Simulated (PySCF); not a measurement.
H₃Cl₃GaN, triplet, at the geometry of the source list (a higher spin typed on purpose: for a closed-shell molecule this is an excited state) (in this run its highest filled SCF level lies above zero, so its values depend strongly on the basis, on diffuse functions most of all), atoms displaced at random by about 0.03 Å a coordinate. Base run: R2SCAN/STO-3G, gradient (PySCF).

Input for PySCF:
```python
from pyscf import gto, scf, dft

mol = gto.Mole()
mol.atom = '''
    Ga   -0.04660289    0.79224138    0.88393167
    Cl    2.01528088    1.21392917    1.03167559
    Cl   -0.93942218   -0.43869813    2.28432036
    Cl   -1.31999926    2.19624444   -0.04763050
    N     0.04471461   -0.70178794   -0.80817165
    H    -0.65123071   -0.55961932   -1.49400513
    H    -0.07831797   -1.73314258   -0.44620025
    H     0.97233713   -0.67954362   -1.26284177
'''
mol.basis = 'sto-3g'
mol.spin = 2
mol.verbose = 4
mol.build()

mf = dft.UKS(mol)
mf.xc = 'r2scan'
mf.kernel()
g = mf.nuc_grad_method()
grad = g.kernel()
```

The coordinate followed is y of atom 8.

Variants of this job, named by their change:

| change | dE/dx (Eh/bohr) | net force (Eh/bohr) |
|---|---|---|
| base | -0.002665 | 0.001061 |
| conv_tol = 1e-11 | -0.002665 | 0.001061 |
| grid_response = on | -0.002669 | 0.000000 |
| finite difference step (bohr) = 1e-4; conv_tol = 1e-11 | -0.002669 | - |
| density fitting = on | -0.002710 | 0.000878 |
| finite difference step (bohr) = 0.05; conv_tol = 1e-11 | -0.002663 | - |
| grids.level = 0; grid_response = on | -0.002770 | 0.000000 |
| finite difference step (bohr) = 0.2; conv_tol = 1e-11 | -0.002579 | - |

The net force is zero for an exact gradient.

Open shells are given as the SCF converged; they aren't shown to be the lowest states, and a large step between rows can be another state.
